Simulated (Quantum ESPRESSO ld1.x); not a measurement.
Input (ld1.x (Quantum ESPRESSO 7.5)):

```
 &input
    zed=92.0,
    iswitch=1,
    rel=1,
    lsd=1,
    dft='PZ',
    config='[Rn] 5f2 5f2',
    verbosity='high',
    prefix='ld1',
    max_out_wfc=37,
    file_charge='ld1.rho',
 /
```

Command: `OMP_NUM_THREADS=1 ld1.x < ld1.in > ld1.out`

Output (excerpt):

```
     Program LD1 v.7.5 starts

     --------------------------- All-electron run ----------------------------

     scalar relativistic calculation

     atomic number is 92.00
     dft =PZ   lsd =1 sic =0 latt =0  beta=0.20 tr2=1.0E-14
     Exchange-correlation= PZ
                           (   1   1   0   0   0   0   0)
     mesh =2141 r(mesh) =  99.30654 a.u. xmin = -8.00 dx = 0.00800
     1 Ry =  13.60569312 eV, c = 137.03599908

     n l     nl                  e(Ry)          e(Ha)          e(eV)
     1 0     1S 1( 1.00)   -8528.334994193   -4264.167497096-116033.9087811
     2 0     2S 1( 1.00)   -1595.203918108    -797.601959054 -21703.8549784
     2 1     2P 1( 3.00)   -1324.997501050    -662.498750525 -18027.5093880
     3 0     3S 1( 1.00)    -403.203762902    -201.601881451  -5485.8666641
     3 1     3P 1( 3.00)    -328.246843637    -164.123421819  -4466.0258231
     4 0     4S 1( 1.00)    -103.162020631     -51.581010316  -1403.5907947
     4 1     4P 1( 3.00)     -78.687329942     -39.343664971  -1070.5956639
     3 2     3D 1( 5.00)    -263.356000272    -131.678000136  -3583.1409218
     5 0     5S 1( 1.00)     -23.455248323     -11.727624162   -319.1249108
     5 1     5P 1( 3.00)     -15.874759768      -7.937379884   -215.9871098
     4 2     4D 1( 5.00)     -54.120346093     -27.060173046   -736.3448206
     6 0     6S 1( 1.00)      -4.293865803      -2.146932901    -58.4210204
     5 2     5D 1( 5.00)      -7.940192502      -3.970096251   -108.0318225
     4 3     4F 1( 7.00)     -28.058466825     -14.029233413   -381.7548891
     6 1     6P 1( 3.00)      -2.519533950      -1.259766975    -34.2800057
     5 3     5F 1( 2.00)      -0.999180825      -0.499590412    -13.5945477
     5 3     5F 2( 2.00)      -0.999180825      -0.499590412    -13.5945477
     1 0     1S 2( 1.00)   -8528.334994193   -4264.167497096-116033.9087811
     2 0     2S 2( 1.00)   -1595.203918108    -797.601959054 -21703.8549784
     2 1     2P 2( 3.00)   -1324.997501050    -662.498750525 -18027.5093880
     3 0     3S 2( 1.00)    -403.203762902    -201.601881451  -5485.8666641
     3 1     3P 2( 3.00)    -328.246843637    -164.123421819  -4466.0258231
     4 0     4S 2( 1.00)    -103.162020631     -51.581010316  -1403.5907947
     4 1     4P 2( 3.00)     -78.687329942     -39.343664971  -1070.5956639
     3 2     3D 2( 5.00)    -263.356000272    -131.678000136  -3583.1409218
     5 0     5S 2( 1.00)     -23.455248323     -11.727624162   -319.1249108
     5 1     5P 2( 3.00)     -15.874759768      -7.937379884   -215.9871098
     4 2     4D 2( 5.00)     -54.120346093     -27.060173046   -736.3448206
     6 0     6S 2( 1.00)      -4.293865803      -2.146932901    -58.4210204
     5 2     5D 2( 5.00)      -7.940192502      -3.970096251   -108.0318225
     4 3     4F 2( 7.00)     -28.058466825     -14.029233413   -381.7548891
     6 1     6P 2( 3.00)      -2.519533950      -1.259766975    -34.2800057

     final scf error:  5.5E-16 reached in  28 iterations

     Etot =  -55928.909098 Ry,  -27964.454549 Ha, -760951.573894 eV
     Total magnetization:    0.00 Bohr mag.

     Ekin =   65846.658124 Ry,   32923.329062 Ha,  895889.423612 eV
     Encl = -141620.858122 Ry,  -70810.429061 Ha,-1926849.935425 eV
     Eh   =   20761.161717 Ry,   10380.580859 Ha,  282469.995205 eV
     Exc  =    -915.870818 Ry,    -457.935409 Ha,  -12461.057286 eV

     normalization and overlap integrals

     s(1S/1S) =  1.000000  <r> =   0.0136  <r2> =    0.0003  r(max) =   0.0081
     s(1S/2S) = -0.054186
     s(1S/3S) = -0.023680
     s(1S/4S) = -0.012033
     s(1S/5S) = -0.006050
     s(1S/6S) = -0.002676
     s(2S/2S) =  1.000000  <r> =   0.0573  <r2> =    0.0039  r(max) =   0.0481
     s(2S/3S) = -0.015602
     s(2S/4S) = -0.007536
     s(2S/5S) = -0.003744
     s(2S/6S) = -0.001651
     s(2P/2P) =  1.000000  <r> =   0.0534  <r2> =    0.0035  r(max) =   0.0413
     s(2P/3P) = -0.011750
     s(2P/4P) = -0.005410
     s(2P/5P) = -0.002569
     s(2P/6P) = -0.001005
     s(3S/3S) =  1.000000  <r> =   0.1479  <r2> =    0.0250  r(max) =   0.1362
     s(3S/4S) = -0.005599
     s(3S/5S) = -0.002671
     s(3S/6S) = -0.001168
     s(3P/3P) =  1.000000  <r> =   0.1522  <r2> =    0.0269  r(max) =   0.1395
     s(3P/4P) = -0.004593
     s(3P/5P) = -0.002095
     s(3P/6P) = -0.000813
     s(4S/4S) =  1.000000  <r> =   0.3203  <r2> =    0.1157  r(max) =   0.3055
     s(4S/5S) = -0.001954
     s(4S/6S) = -0.000832
     s(4P/4P) =  1.000000  <r> =   0.3452  <r2> =    0.1353  r(max) =   0.3257
     s(4P/5P) = -0.001567
     s(4P/6P) = -0.000594
     s(3D/3D) =  1.000000  <r> =   0.1384  <r2> =    0.0224  r(max) =   0.1142
     s(3D/4D) = -0.003378
     s(3D/5D) = -0.001358
     s(5S/5S) =  1.000000  <r> =   0.6667  <r2> =    0.4968  r(max) =   0.6327
     s(5S/6S) = -0.000551
     s(5P/5P) =  1.000000  <r> =   0.7518  <r2> =    0.6344  r(max) =   0.7020
     s(5P/6P) = -0.000385
     s(4D/4D) =  1.000000  <r> =   0.3582  <r2> =    0.1476  r(max) =   0.3283
     s(4D/5D) = -0.001134
     s(6S/6S) =  1.000000  <r> =   1.4825  <r2> =    2.4559  r(max) =   1.3528
     s(5D/5D) =  1.000000  <r> =   0.8861  <r2> =    0.8924  r(max) =   0.7979
     s(4F/4F) =  1.000000  <r> =   0.3547  <r2> =    0.1473  r(max) =   0.2843
     s(4F/5F) = -0.000513
     s(6P/6P) =  1.000000  <r> =   1.8379  <r2> =    3.7978  r(max) =   1.6261
     s(5F/5F) =  1.000000  <r> =   1.5387  <r2> =    2.9721  r(max) =   1.0814   [2 such lines]
     s(5F/4F) = -0.000513
     s(1S/1S) =  1.000000  <r> =   0.0136  <r2> =    0.0003  r(max) =   0.0081
     s(1S/2S) = -0.054186
     s(1S/3S) = -0.023680
     s(1S/4S) = -0.012033
     s(1S/5S) = -0.006050
     s(1S/6S) = -0.002676
     s(2S/2S) =  1.000000  <r> =   0.0573  <r2> =    0.0039  r(max) =   0.0481
     s(2S/3S) = -0.015602
     s(2S/4S) = -0.007536
     s(2S/5S) = -0.003744
     s(2S/6S) = -0.001651
     s(2P/2P) =  1.000000  <r> =   0.0534  <r2> =    0.0035  r(max) =   0.0413
     s(2P/3P) = -0.011750
     s(2P/4P) = -0.005410
     s(2P/5P) = -0.002569
     s(2P/6P) = -0.001005
     s(3S/3S) =  1.000000  <r> =   0.1479  <r2> =    0.0250  r(max) =   0.1362
     s(3S/4S) = -0.005599
     s(3S/5S) = -0.002671
     s(3S/6S) = -0.001168
     s(3P/3P) =  1.000000  <r> =   0.1522  <r2> =    0.0269  r(max) =   0.1395
     s(3P/4P) = -0.004593
     s(3P/5P) = -0.002095
     s(3P/6P) = -0.000813
     s(4S/4S) =  1.000000  <r> =   0.3203  <r2> =    0.1157  r(max) =   0.3055
     s(4S/5S) = -0.001954
     s(4S/6S) = -0.000832
     s(4P/4P) =  1.000000  <r> =   0.3452  <r2> =    0.1353  r(max) =   0.3257
     s(4P/5P) = -0.001567
     s(4P/6P) = -0.000594
     s(3D/3D) =  1.000000  <r> =   0.1384  <r2> =    0.0224  r(max) =   0.1142
     s(3D/4D) = -0.003378
     s(3D/5D) = -0.001358
     s(5S/5S) =  1.000000  <r> =   0.6667  <r2> =    0.4968  r(max) =   0.6327
     s(5S/6S) = -0.000551
     s(5P/5P) =  1.000000  <r> =   0.7518  <r2> =    0.6344  r(max) =   0.7020
     s(5P/6P) = -0.000385
     s(4D/4D) =  1.000000  <r> =   0.3582  <r2> =    0.1476  r(max) =   0.3283
     s(4D/5D) = -0.001134
     s(6S/6S) =  1.000000  <r> =   1.4825  <r2> =    2.4559  r(max) =   1.3528
     s(5D/5D) =  1.000000  <r> =   0.8861  <r2> =    0.8924  r(max) =   0.7979
     s(4F/4F) =  1.000000  <r> =   0.3547  <r2> =    0.1473  r(max) =   0.2843
     s(6P/6P) =  1.000000  <r> =   1.8379  <r2> =    3.7978  r(max) =   1.6261

     ------------------------ End of All-electron run ------------------------
```

Run on one thread of a shared host, so times are rough (Intel(R) Xeon(R) Processor @ 2.60GHz): 0.97 s of CPU time, 1 s wall, 28 iterations on 2141 mesh points.
